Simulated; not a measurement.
A nudged elastic band was laid between two geometries of CH4ClNSi (8 atoms, charge 0, multiplicity 1).

Computed with RHF/def2-SVP.

| Property | Result |
| --- | --- |
| movable images | 9 |
| climbing image | yes |
| spring | 5.0 eV/Å² |
| optimiser | quadratic models (default) |
| start path | through a guess of the saddle point |
| force threshold | 0.05 eV/Å |
| iteration limit | 60 |
| end points | relaxed |

Image 0:

```xyz
8
Properties=species:S:1:pos:R:3
C -0.402 1.480 -0.042
N 0.401 0.642 0.412
Si 0.503 -1.063 0.168
Cl -1.004 -1.755 -1.100
H -1.228 1.231 -0.717
H -0.315 2.537 0.221
H 1.792 -1.385 -0.457
H 0.345 -1.745 1.459
```

Image 10:

```xyz
8
Properties=species:S:1:pos:R:3
C -0.122 1.828 -0.493
N -0.312 0.803 0.327
Si 0.240 -0.863 0.160
Cl -1.303 -2.076 -0.486
H 0.476 1.458 -1.343
H -0.859 1.025 1.143
H 1.310 -0.876 -0.843
H 0.662 -1.355 1.479
```

Q: Which bonds break or form, and what moves?

A: Bonds broken: C1–H6. Bonds formed: N2–H6.

Q: Give the energies along the band, and the barrier.

A: The forces met the threshold. The highest image is number 6 of 0 to 10, 408.0 kJ/mol above the first end and 258.4 kJ/mol above the last; the last end lies 149.6 kJ/mol above the first. Neighbouring images differ by up to 2.2 eV, so the band resolves the path poorly. A vibrational analysis at the climbing image gives 2 clearly imaginary modes (2532i, 126i cm⁻¹): a point of higher order, so a lower path passes nearby. The orbitals stay closed-shell, which can raise the energy where a bond breaks towards radicals; this wasn't checked here.

```csv
image,path coordinate (Å),energy (kJ/mol),C1–H6 (Å),N2–H6 (Å)
0,0.00,0.0,1.09,2.03
1,0.43,2.5,1.09,2.03
2,0.86,8.3,1.09,2.03
3,1.29,13.9,1.09,2.03
4,1.72,35.5,1.08,1.92
5,2.15,191.3,1.09,1.60
6,2.58,408.0,1.25,1.21
7,3.04,231.9,1.65,1.01
8,3.49,152.0,1.95,1.01
9,3.95,150.2,1.97,1.01
10,4.41,149.6,1.97,1.01
```

Q: What is the geometry of the highest image?

A: 
```xyz
8
Properties=species:S:1:pos:R:3:forces:R:3
C -0.317 1.695 -0.363 0.00 0.01 -0.01
N -0.038 0.695 0.435 0.01 -0.03 0.00
Si 0.357 -0.996 0.225 0.00 0.02 -0.01
Cl -1.238 -2.010 -0.629 0.00 0.01 0.01
H -0.322 1.547 -1.455 0.00 0.00 0.01
H -0.481 1.726 0.879 -0.01 0.00 0.00
H 1.505 -1.130 -0.688 0.00 0.00 0.00
H 0.625 -1.584 1.542 0.00 0.00 0.00
```

The band took 12 iterations and of the order of 2.4 core-minutes.

Time of the run: 2.4 min on 1 CPU thread of a shared host.
